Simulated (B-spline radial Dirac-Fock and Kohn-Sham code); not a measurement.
Level of theory: multi-electron Dirac-Fock with separately optimised hole states, Breit and Lamb-shift corrections added in first order; a B-spline atomic structure program. No correlation.

Q: An atom or ion in its tabulated ground configuration has these computed binding energies (the last is its least bound level). Which is it?

| level | binding energy (eV) |
| --- | --- |
| K | 112622.6 |
| L1 | 21143.2 |
| M4 | 3639.3 |
| N6 | 396.5 |
| O3 | 227.0 |
| P2 | 55.44 |
| O6,7 | 28.19 |

A: Pa³⁺: Z = 91 with 88 electrons, [Rn] 5f2. The hydrogen-like estimate √(E/Ry) = 91.0 for the K level lies 0.0 below Z (screening lowers it, relativity raises it); the outermost level, at 28.19 eV, points to the charge.

Q: Identify the element and charge state from the binding energies below (tabulated ground configuration; the least bound level is included).

| level | binding energy (eV) |
| --- | --- |
| 3s | 2625.8 |
| 3p1/2 | 2426.8 |
| 3p3/2 | 2270.6 |
| 3d5/2 | 1899.5 |
| 4p1/2 | 915.7 |
| 4p3/2 | 874.9 |
| 4d | 735.6 |

A: Tb²²⁺: Z = 65 with 43 electrons, [Kr] 4d7.

Q: Identify the element and charge state from the binding energies below (tabulated ground configuration; the least bound level is included).

| level | binding energy (eV) |
| --- | --- |
| K | 93936.0 |
| M2 | 4664.5 |
| M3 | 4111.0 |
| M4 | 3611.4 |
| M5 | 3496.3 |
| N3 | 1482.8 |
| N6,7 | 944.3 |

A: Po²⁷⁺: Z = 84 with 57 electrons, [Kr] 4d10 4f11. The hydrogen-like estimate √(E/Ry) = 83.1 for the K level lies 0.9 below Z (screening lowers it, relativity raises it); the outermost level, at 944.3 eV, points to the charge.

Q: An atom or ion in its tabulated ground configuration has these computed binding energies (the last is its least bound level). Which is it?

```tsv
level	binding energy (eV)
1s	20125.8
2s	2998.9
2p1/2	2753.1
3p1/2	537.2
3d5/2	350.3
4s	177.4
4p	144.6
```

A: Mo⁷⁺: Z = 42 with 35 electrons, [Ar] 3d10 4s2 4p5. The hydrogen-like estimate √(E/Ry) = 38.5 for the K level lies 3.5 below Z (screening lowers it, relativity raises it); the outermost level, at 144.6 eV, points to the charge.

Q: An atom or ion in its tabulated ground configuration has these computed binding energies (the last is its least bound level). Which is it?

```
level  binding energy (eV)
   L1              11594.8
   M2               2683.1
   M5               1976.9
   N2                748.3
   N3                688.3
   N5                514.9
 N6,7                312.1
```

A: Hf¹⁴⁺: Z = 72 with 58 electrons, [Kr] 4d10 4f11 5s1.
